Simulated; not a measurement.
All-electron atom: Co III in [Ne] 3s2 3p5.75 3d7.25 (fractional occupations, a model configuration). All-electron calculation, Dirac Kohn-Sham, SOGGA, spin-unpolarised, spherical densities, finite nucleus; open shells are shared between the two j in proportion to 2j + 1; Fermi nuclear charge, rms radius 3.7875 fm. Program: a radial shooting solver on a logarithmic mesh with Libxc functionals.

Normalised radial functions P(r) = r R(r) (large component), r in bohr:

r,2p1/2,3p3/2
0.004897,0.0171,0.0050
0.007075,0.0326,0.0102
0.01014,0.0612,0.0200
0.01465,0.1160,0.0391
0.021,0.2129,0.0736
0.03035,0.3845,0.1351
0.04384,0.6619,0.2346
0.06284,1.0527,0.3723
0.0908,1.5332,0.5301
0.1301,1.9379,0.6232
0.188,2.0382,0.5147
0.2695,1.6627,0.0932
0.3894,0.9485,-0.5761
0.5582,0.3432,-1.1018
0.8064,0.0631,-1.1312
1.156,0.0050,-0.7315
1.67,0.0001,-0.2884
2.394,0.0000,-0.0645
3.459,0.0000,-0.0062

2p1/2: eigenvalue -798.29 eV, 0 radial nodes, <r> = 0.223 bohr, 90 % of the charge inside 0.366 bohr. 3p3/2: eigenvalue -84.134 eV, 1 radial node at r = 0.285 bohr, <r> = 0.820 bohr, 90 % of the charge inside 1.27 bohr.

The calculation behind this took 0.18 s of wall time on one thread (processor not recorded).
